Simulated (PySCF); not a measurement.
Species: C2H4BCl2I.
Numbering: `[Cl:1][B:2]([Cl:3])[CH2:4][CH2:5][I:6]` (hydrogens: H7, H8 on C4; H9, H10 on C5)

Computed, not measured: PBE0-D3(BJ)/def2-SVP geometry optimisation, gas phase, def2 core potentials past Kr (PySCF).

(1) Give the optimised bond lengths and angles.

Answers

(1) 
```csv
bond,length (Å)
"Cl1–B2, B2–Cl3",1.751
B2–C4,1.568
C4–C5,1.512
C5–I6,2.164
C4–H7,1.111
C4–H8,1.101
"C5–H9, C5–H10",1.097
```

Bonds in one row agree within 0.01 Å and their mean is given. A selection of angles:
```csv
angle,degrees
Cl1–B2–Cl3,118.4
Cl1–B2–C4,121.2
Cl3–B2–C4,120.2
B2–C4–C5,117.1
B2–C4–H7,104.4
B2–C4–H8,109.9
C5–C4–H7,108.2
C5–C4–H8,111.4
H7–C4–H8,104.9
C4–C5–I6,111.9
C4–C5–H9,112.8
C4–C5–H10,112.5
I6–C5–H9,104.7
H9–C5–H10,109.5
```

Dihedral angles: Cl1–B2–C4–C5 26° (synperiplanar); B2–C4–C5–I6 68° (synclinal). The mirror-image conformer, all signs reversed, is as good.

B2 (three-coordinate boron) is planar (angles 121.2°, 120.2° and 118.4°, sum 359.9°, 0.04 Å off the plane of its three neighbours). Of the pairs four or more bonds apart, Cl1···H10 is among the closest relative to their van der Waals radii: 2.85 Å, 97 % of the sum of Bondi's values.

Point group: C1 (no symmetry element, even within 0.4 Å). PBE0-D3(BJ)/def2-SVP frequencies: not computed here. The numbers are those of one conformer.

The PBE0-D3(BJ)/def2-SVP geometry optimisation behind this (10 atoms in its input) took 60 s of wall time on one thread of Intel Xeon 6975P-C, with a peak memory of 0.54 GiB. The host was shared, so the time is rough.
